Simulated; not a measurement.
A run on C$_{6}$H$_{6}$O$_{3}$, SMILES `COC(=O)c1ccco1` with other settings.

```yaml
crystal:
  periodic: [false, false, false]
  atoms:
    - {symbol: C, position_ang: [2.628503, -1.430169, -0.392440]}
    - {symbol: O, position_ang: [1.322741, -1.074947, 0.047704]}
    - {symbol: C, position_ang: [0.840635, 0.053803, -0.478195]}
    - {symbol: O, position_ang: [1.433537, 0.745885, -1.266799]}
    - {symbol: C, position_ang: [-0.499341, 0.368464, 0.007795]}
    - {symbol: C, position_ang: [-1.306897, 1.420976, -0.294904]}
    - {symbol: C, position_ang: [-2.494353, 1.235564, 0.456232]}
    - {symbol: C, position_ang: [-2.313839, 0.084955, 1.155652]}
    - {symbol: O, position_ang: [-1.111894, -0.452022, 0.895601]}
    - {symbol: H, position_ang: [3.347056, -0.651929, -0.131321]}
    - {symbol: H, position_ang: [2.643900, -1.573519, -1.473797]}
    - {symbol: H, position_ang: [2.869783, -2.359108, 0.118973]}
    - {symbol: H, position_ang: [-1.060813, 2.219712, -0.975346]}
    - {symbol: H, position_ang: [-3.366843, 1.868228, 0.477410]}
    - {symbol: H, position_ang: [-2.932174, -0.455894, 1.853426]}
basis:
  gaussian: {orbitals: cc-pVDZ, fitting: {mean_field: cc-pVTZ-jkfit}}
hamiltonian: {xc: {name: wB97X-V}, pseudopotentials: {relativity: none}}
output: {forces: true}
```

```sh
$ dft run in.yaml --threads 2 --pin off --events-out ev --progress --plain --max-ram 32768MiB --backend cpu
```

Output, abridged:

```
Functional definition: wB97X-V
891 factors; integrals over basis functions are off by at most 9.7e-2 eV
891 factors; integrals over basis functions are off by at most 3.2e-7 eV
mean field evaluation 1: about -12452.0638 eV, gradient 5.1e1 eV
mean field evaluation 2: about -12452.0251 eV, gradient 5.6e1 eV
mean field evaluation 4: about -12457.3028 eV, gradient 3.7e0 eV
mean field evaluation 8: about -12457.3396 eV, gradient 8.5e-2 eV
mean field evaluation 16: about -12457.3396 eV, gradient 7.9e-5 eV
mean field -12457.33959293 eV, -457.7987861523 hartree, gradient 7.2e-6 eV, S^2 0.000000; 0 other end points of the search recorded, 0 dependent functions left out
reference -12457.33959103 eV, -457.7987860823 hartree; 33, 33 occupied and 123, 123 virtual orbitals, 891 factors
Total energy: -12457.33959103 eV, -457.7987860823 hartree
Atom 0 at     2.628503    -1.430169    -0.392440 Å, force    -0.038883     0.028024     0.001248 eV/Å
Atom 1 at     1.322741    -1.074947     0.047704 Å, force    -0.178337    -0.277809     0.284536 eV/Å
Atom 2 at     0.840635     0.053803    -0.478195 Å, force     0.056405    -0.123748     0.056837 eV/Å
Atom 3 at     1.433537     0.745885    -1.266799 Å, force     0.296879     0.365420    -0.408174 eV/Å
Atom 4 at    -0.499341     0.368464     0.007795 Å, force    -0.178951     0.024272     0.077169 eV/Å
Atom 5 at    -1.306897     1.420976    -0.294904 Å, force     0.210783     0.116714    -0.190931 eV/Å
Atom 6 at    -2.494353     1.235564     0.456232 Å, force    -0.249731     0.099009     0.062370 eV/Å
Atom 7 at    -2.313839     0.084955     1.155652 Å, force    -0.096169     0.005460     0.047190 eV/Å
Atom 8 at    -1.111894    -0.452022     0.895601 Å, force     0.276286    -0.466103     0.176115 eV/Å
Atom 9 at     3.347056    -0.651929    -0.131321 Å, force     0.236410     0.251698     0.073627 eV/Å
Atom 10 at     2.643900    -1.573519    -1.473797 Å, force     0.014136    -0.039803    -0.350594 eV/Å
Atom 11 at     2.869783    -2.359108     0.118973 Å, force     0.078616    -0.297994     0.163634 eV/Å
Atom 12 at    -1.060813     2.219712    -0.975346 Å, force     0.099052     0.287287    -0.250289 eV/Å
Atom 13 at    -3.366843     1.868228     0.477410 Å, force    -0.320637     0.229650     0.009699 eV/Å
Atom 14 at    -2.932174    -0.455894     1.853426 Å, force    -0.205859    -0.202076     0.247563 eV/Å
Dipole moment:    -0.207079    -0.161591     0.220069 e Å
```

Hardware: 2 threads of an AMD EPYC 7R13 on a shared host. Wall time 10 s, peak host memory 0.65 GiB.
